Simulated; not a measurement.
## Nudged elastic band run: F3H3NSi

The input (input.yaml):

```yaml
crystal:
  periodic: [false, false, false]
  atoms:
    - { symbol: H, position_ang: [-0.2718, -0.045999, 0.08261] }
    - { symbol: Si, position_ang: [0.402694, -0.477634, -1.138591] }
    - { symbol: F, position_ang: [1.636592, 0.511511, -1.509278] }
    - { symbol: F, position_ang: [1.017248, -1.97262, -0.987323] }
    - { symbol: F, position_ang: [-0.600682, -0.494086, -2.413765] }
    - { symbol: "N", position_ang: [-1.080511, 0.594335, 1.768773] }
    - { symbol: H, position_ang: [-0.775353, 1.633599, 1.728264] }
    - { symbol: H, position_ang: [-0.328088, 0.250894, 2.46931] }
magnetization:
  spin_polarized: true
  initial_magnetization: 1
basis:
  gaussian: { orbitals: STO-3G }
hamiltonian:
  xc: cam_b3lyp
  dispersion: d4
neb:
  order_check: false
  images: 5
  f_tol: 0.05
  max_iterations: 60
  final_atoms:
    - { symbol: H, position_ang: [-0.60004551, 0.20740595, 0.75982748] }
    - { symbol: Si, position_ang: [0.40428523, -0.50477881, -1.18589399] }
    - { symbol: F, position_ang: [1.66433803, 0.4663563, -1.58619377] }
    - { symbol: F, position_ang: [1.08400665, -1.99541961, -1.12547443] }
    - { symbol: F, position_ang: [-0.48750191, -0.55049427, -2.55975807] }
    - { symbol: "N", position_ang: [-1.00458697, 0.57069922, 1.67809955] }
    - { symbol: H, position_ang: [-0.75521496, 1.59672912, 1.63624467] }
    - { symbol: H, position_ang: [-0.30518055, 0.2095021, 2.38314856] }
  initial_path:
    images:
      - { positions_ang: [[-0.2718, -0.045999, 0.08261], [0.402694, -0.477634, -1.138591], [1.636592, 0.511511, -1.509278], [1.017248, -1.97262, -0.987323], [-0.600682, -0.494086, -2.413765], [-1.080511, 0.594335, 1.768773], [-0.775353, 1.633599, 1.728264], [-0.328088, 0.250894, 2.46931]] }
      - { positions_ang: [[-0.34752558, -0.00473501, 0.21129354], [0.38649956, -0.47578466, -1.12726129], [1.61767977, 0.50364782, -1.48526442], [1.01648004, -1.95226267, -0.99267189], [-0.56749754, -0.49608288, -2.42296044], [-1.03031993, 0.58465578, 1.72581804], [-0.76787936, 1.61019274, 1.67463425], [-0.30733697, 0.23036889, 2.41641221]] }
      - { positions_ang: [[-0.42325116, 0.03652897, 0.33997708], [0.37030513, -0.47393531, -1.11593157], [1.59876754, 0.49578465, -1.46125084], [1.01571209, -1.93190535, -0.99802078], [-0.53431308, -0.49807977, -2.43215588], [-0.98012886, 0.57497655, 1.68286308], [-0.76040572, 1.58678648, 1.6210045], [-0.28658593, 0.20984377, 2.36351441]] }
      - { positions_ang: [[-0.49897674, 0.07779296, 0.46866062], [0.35411069, -0.47208597, -1.10460186], [1.57985531, 0.48792147, -1.43723725], [1.01494413, -1.91154802, -1.00336967], [-0.50112863, -0.50007665, -2.44135133], [-0.92993778, 0.56529733, 1.63990812], [-0.75293208, 1.56338022, 1.56737475], [-0.2658349, 0.18931866, 2.31061662]] }
      - { positions_ang: [[-0.53266633, 0.12099729, 0.56571624], [0.37083554, -0.48298358, -1.13169924], [1.60801622, 0.48073308, -1.48688943], [1.03796497, -1.93950522, -1.04407126], [-0.49658639, -0.51688252, -2.48082024], [-0.95482085, 0.56709796, 1.65263859], [-0.75369304, 1.57449652, 1.59033139], [-0.27895012, 0.19604647, 2.33479393]] }
      - { positions_ang: [[-0.56635592, 0.16420162, 0.66277186], [0.38756038, -0.49388119, -1.15879661], [1.63617712, 0.47354469, -1.5365416], [1.06098581, -1.96746241, -1.08477284], [-0.49204415, -0.5336884, -2.52028915], [-0.97970391, 0.56889859, 1.66536907], [-0.754454, 1.58561282, 1.61328803], [-0.29206534, 0.20277428, 2.35897125]] }
      - { positions_ang: [[-0.60004551, 0.20740595, 0.75982748], [0.40428523, -0.50477881, -1.18589399], [1.66433803, 0.4663563, -1.58619377], [1.08400665, -1.99541961, -1.12547443], [-0.48750191, -0.55049427, -2.55975807], [-1.00458697, 0.57069922, 1.67809955], [-0.75521496, 1.59672912, 1.63624467], [-0.30518055, 0.2095021, 2.38314856]] }
```

Launched with:

```bash
$ dft run input.yaml --threads 1 --pin off --max-ram 2048MiB --backend cpu --events-out ev --progress --plain --runs-dir out
```

Output, in part (warnings, iteration lines, the closing report on the highest movable image, with atoms numbered from 0):

```
NEB end point (image 0): max|allowed force component| = 1.423e-2 eV/Å (the criterion of neb.relax_end_points is 1.000e-2)
NEB end point (image 6): max|allowed force component| = 6.518e-3 eV/Å (the criterion of neb.relax_end_points is 1.000e-2)
NEB iter   1: max|band force component| = 4.332e0 eV/Å  barrier→ = 0.4654 eV  barrier← = 1.0018 eV  Δτ_max = 0.2000 Å  (185 SCF iters)
NEB iter   2: max|band force component| = 9.905e-1 eV/Å  barrier→ = 0.0878 eV  barrier← = 0.6243 eV  Δτ_max = 0.1770 Å  (145 SCF iters)
NEB iter   3: max|band force component| = 8.496e-1 eV/Å  barrier→ = 0.0613 eV  barrier← = 0.5977 eV  Δτ_max = 0.0286 Å  (147 SCF iters)
NEB iter   4: max|band force component| = 3.708e-1 eV/Å  barrier→ = 0.0383 eV  barrier← = 0.5747 eV  CI = image 2  Δτ_max = 0.0620 Å  (144 SCF iters)
NEB iter   5: max|band force component| = 1.399e-1 eV/Å  barrier→ = 0.0252 eV  barrier← = 0.5617 eV  CI = image 2  Δτ_max = 0.0366 Å  (142 SCF iters)
NEB iter   6: max|band force component| = 1.079e-1 eV/Å  barrier→ = 0.0240 eV  barrier← = 0.5604 eV  CI = image 2  Δτ_max = 0.0187 Å  (147 SCF iters)
NEB iter   7: max|band force component| = 6.133e-2 eV/Å  barrier→ = 0.0236 eV  barrier← = 0.5600 eV  CI = image 2  Δτ_max = 0.0181 Å  (147 SCF iters)
NEB iter   8: max|band force component| = 4.371e-2 eV/Å  barrier→ = 0.0235 eV  barrier← = 0.5599 eV  CI = image 2  Δτ_max = 0.0000 Å  (272 SCF iters)
Total energy: -17331.73179700 eV, -636.9293956700 hartree
Atom 0 at    -0.407696    -0.000404     0.237776 Å, force     0.010124    -0.009227    -0.024049 eV/Å
Atom 1 at     0.341616    -0.430043    -1.015930 Å, force    -0.021900     0.013438     0.040319 eV/Å
Atom 2 at     1.572254     0.579176    -1.354142 Å, force     0.005991     0.001461    -0.006903 eV/Å
Atom 3 at     0.989733    -1.913843    -0.866715 Å, force     0.004074    -0.007135    -0.005032 eV/Å
Atom 4 at    -0.608294    -0.463211    -2.334173 Å, force    -0.001245    -0.002456    -0.009087 eV/Å
Atom 5 at    -1.003466     0.527841     1.584389 Å, force     0.001633    -0.008115    -0.018017 eV/Å
Atom 6 at    -0.652128     1.546132     1.507519 Å, force     0.000110     0.008450     0.011130 eV/Å
Atom 7 at    -0.231921     0.154352     2.241276 Å, force     0.001213     0.003584     0.011638 eV/Å
Dipole moment:     0.186832     0.192316     0.258970 e Å
```

It converged. A vibrational analysis at the climbing image gives one clearly imaginary mode, 300i cm⁻¹, and a faint second one (38i cm⁻¹) that may be numerical noise or a soft torsion: probably a first-order saddle point. Limits of this set-up: minimal basis.

Final band (atoms are numbered from 1 in the order of the input):

```csv
image,path coordinate (Å),energy (kJ/mol),H1–Si2 (Å),H1–N6 (Å)
0,0.00,0.0,1.46,1.98
1,0.28,0.5,1.47,1.82
2,0.57,2.3,1.52,1.56
3,0.83,-19.0,1.74,1.23
4,1.08,-45.8,2.00,1.09
5,1.34,-50.9,2.18,1.07
6,1.59,-51.8,2.30,1.07
```

The run took 120 s on 1 thread of Arm Neoverse V1 (shared host), peak memory 0.14 GiB.
